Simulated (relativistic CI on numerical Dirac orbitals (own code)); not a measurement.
## Inner-shell lines of Cd40+

Computed by Dirac-Coulomb-Breit CI, separate exchange-only KLI orbitals for each configuration, model QED (radiative potential, 1s self-energy scaled to tabulated hydrogen-like ionisation energies), unscaled Slater integrals (own radial code, finite nucleus).

Configurations in the expansion: 1s²2s²2p⁴, 1s2s²2p⁵, 1s2s²2p⁴3p, 1s2s2p⁶, 1s²2s2p⁵, 1s2s2p⁵3p. Levels of other configurations are missing.

The table holds the strongest lines. The upper levels have an inner-shell vacancy. Auger decay, open to those above the ionisation limit, is not computed, and radiative decays to configurations outside the model are missing too. Absolute energies can be off by a few tenths of a per cent, so close lines can change order. LS names give the leading component, which can be well under half, for lower levels too. Brackets number the levels in order of energy.

| E (eV) | Upper | Lower | A (s⁻¹) | gA (s⁻¹) |
| --- | --- | --- | --- | --- |
| 23158.2 | 1s2s2p⁶ ³S1 [14] | 1s²2s2p⁵ ¹P°1 [9] | 1.42e+15 | 4.26e+15 |
| 23174.2 | 1s2s²2p⁵ ³P°2 [10] | 1s²2s²2p⁴ ¹D2 [4] | 1.25e+15 | 6.24e+15 |
| 23189.3 | 1s2s2p⁶ ³S1 [14] | 1s²2s2p⁵ ³P°0 [8] | 9.84e+14 | 2.95e+15 |
| 23189.6 | 1s2s²2p⁵ ³P°1 [13] | 1s²2s²2p⁴ ³P0 [6] | 1.97e+15 | 5.91e+15 |
| 23189.8 | 1s2s²2p⁵ ³P°2 [10] | 1s²2s²2p⁴ ³P1 [3] | 1.48e+15 | 7.41e+15 |
| 23200.7 | 1s2s²2p⁵ ¹P°1 [11] | 1s²2s²2p⁴ ¹D2 [4] | 2.38e+15 | 7.15e+15 |
| 23224.6 | 1s2s2p⁶ ¹S0 [15] | 1s²2s2p⁵ ¹P°1 [9] | 4.25e+15 | 4.25e+15 |
| 23348.2 | 1s2s2p⁶ ³S1 [14] | 1s²2s2p⁵ ³P°1 [7] | 1.48e+15 | 4.45e+15 |
| 23378.1 | 1s2s²2p⁵ ¹P°1 [11] | 1s²2s²2p⁴ ¹S0 [2] | 1.86e+15 | 5.59e+15 |
| 23386.1 | 1s2s²2p⁵ ³P°2 [10] | 1s²2s²2p⁴ ³P2 [1] | 3.03e+15 | 1.52e+16 |
| 23392.6 | 1s2s2p⁶ ³S1 [14] | 1s²2s2p⁵ ³P°2 [5] | 4.67e+15 | 1.40e+16 |
| 23401.0 | 1s2s²2p⁵ ³P°1 [13] | 1s²2s²2p⁴ ¹D2 [4] | 5.25e+15 | 1.57e+16 |
| 23412.6 | 1s2s²2p⁵ ¹P°1 [11] | 1s²2s²2p⁴ ³P2 [1] | 4.32e+15 | 1.30e+16 |
| 23414.5 | 1s2s2p⁶ ¹S0 [15] | 1s²2s2p⁵ ³P°1 [7] | 3.66e+15 | 3.66e+15 |
| 23415.6 | 1s2s²2p⁵ ³P°0 [12] | 1s²2s²2p⁴ ³P1 [3] | 5.61e+15 | 5.61e+15 |
| 26960.4 | 1s2s2p⁵3p ³P2 [60] | 1s²2s2p⁵ ³P°2 [5] | 6.82e+14 | 3.41e+15 |
| 27015.1 | 1s2s²2p⁴3p ³P°2 [25] | 1s²2s²2p⁴ ³P2 [1] | 9.53e+14 | 4.77e+15 |
| 27029.2 | 1s2s²2p⁴3p ³D°3 [27] | 1s²2s²2p⁴ ³P2 [1] | 6.52e+14 | 4.57e+15 |
| 27041.3 | 1s2s²2p⁴3p ³D°3 [50] | 1s²2s²2p⁴ ¹D2 [4] | 6.09e+14 | 4.26e+15 |
| 27047.2 | 1s2s²2p⁴3p ¹P°1 [76] | 1s²2s²2p⁴ ³P0 [6] | 9.72e+14 | 2.92e+15 |

The run behind this took 0.32 s of wall time on one thread (processor not recorded).
